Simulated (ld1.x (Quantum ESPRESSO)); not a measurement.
## Transferability test, TM semilocal potential for selenium

```
Element                 : selenium
Generator               : ld1.x (Quantum ESPRESSO) 7.5
Type                    : norm-conserving Troullier–Martins (semilocal form)
Functional              : PBE
Relativity              : scalar-relativistic
Frozen core             : [Ne]
Valence charge          : 24
Reference configuration : 3s2 3p6 3d10 4s2 4p4
Partial waves           : 3s (bound): rc 0.70 bohr; 3d (bound): rc 0.80 bohr; 3p (bound): rc 0.55 bohr
Local potential         : the p channel
Core correction         : a·sin(br)/r model core, default radius (core density twice the valence density)
```

Occupied shells without a wave of their own: 4p, 4s. They enter only through the test configuration that unscreens the potential, and ld1.x also counts them in the model core charge.

Energies are relative to the spin-unpolarised reference configuration 3s2 3p6 3d10 4s2 4p4; without spin polarisation the order of configurations can differ from experiment.

ld1.x takes every shell without a wave as core, so the model core holds the 4p, 4s electrons as well and exchange and correlation see them twice. This cancels in the reference configuration, but the file is broken for other ones, and its errors say nothing about a proper core correction.

```tsv
valence configuration	charge	ΔE all-electron (eV)	error AE − PS (meV)
3s2 3p6 3d10 4s2 4p3	+1	10.845	-166
3s2 3p6 3d10 4s2 4p2	+2	31.193	-641
3s2 3p6 3d10 4s2 4p1	+3	62.061	-1505
3s2 3p6 3d10 4s0 4p6	0	21.964	-1295
3s2 3p6 3d9 4s2 4p5	0	51.673	+5.9
3s2 3p6 3d10 4s1 4p4	+1	22.382	-784
3s2 3p6 3d10 4s2 4p4.3	-0.3	-1.593	+0.2
```

The potential misses its own reference levels by up to 0.6 eV.

Time and hardware: the calculation behind this needed 3 s (wall time) on one thread (processor not recorded).
